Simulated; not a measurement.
The same path of C2H7AlClF (12 atoms, charge 0, multiplicity 1) was run twice with different band settings. Lost on the way: Cl11–H12. Made: F2–H12.

The calculation used RKS PBE0-D4/def2-SVP.

Relaxed end points:

```xyz
12
Properties=species:S:1:pos:R:3
Al 0.011 0.107 -0.083
F 0.006 -0.088 1.632
C 1.755 -0.082 -0.921
H 1.971 -1.141 -1.143
H 1.812 0.464 -1.877
H 2.565 0.286 -0.271
C -1.742 -0.019 -0.913
H -2.074 -1.072 -0.965
H -2.505 0.531 -0.337
H -1.746 0.374 -1.943
Cl 0.073 2.610 0.851
H 0.045 1.631 1.739
```

```xyz
12
Properties=species:S:1:pos:R:3
Al 0.020 0.573 -0.278
F 0.007 0.098 1.706
C 1.750 -0.038 -0.919
H 1.791 -1.136 -1.018
H 1.963 0.381 -1.917
H 2.573 0.274 -0.256
C -1.738 0.033 -0.909
H -1.863 -1.063 -0.882
H -2.549 0.481 -0.315
H -1.890 0.345 -1.956
Cl 0.070 2.605 0.617
H 0.035 1.048 1.894
```

Common settings: movable images 5; climbing image yes; optimiser quadratic models (default); start path through a guess of the saddle point; force threshold 0.03 eV/Å; iteration limit 60; end points relaxed.

| run | spring |
| --- | --- |
| 1 | 5.0 eV/Å² |
| 2 | 20.0 eV/Å² |

Q: What does each run give, and how far can it be trusted?

A: Run 1: converged after 30 iterations, highest image 0.043 eV above the first end. A vibrational analysis at the climbing image gives one clearly imaginary mode, 354i cm⁻¹: a first-order saddle point.
Run 2: converged after 14 iterations, highest image 0.043 eV above the first end. Another band between the same ends (5 images) ends at a top of the same energy, where a vibrational analysis finds 1 clearly imaginary mode.
The orbitals stay closed-shell, which can raise the energy where a bond breaks towards radicals; this wasn't checked here.

Wall time of the runs: PBE0-D4/def2-SVP relaxation (2 runs, 12 atoms), 14 to 15 s each; PBE0-D4/def2-SVP vibrational analysis, 45 s; PBE0-D4/def2-SVP path search (2 runs, 12 atoms), 68 s to 2.3 min each. They ran on 4 threads of Intel Xeon 6975P-C (Granite Rapids). Launch command: `dft run input.yaml --threads 4 --pin off --max-ram 5120MiB --backend cpu --events-out ev --progress --plain --runs-dir out`. This isn't a like-for-like benchmark. The hosts were shared with other jobs. The program was a development build.
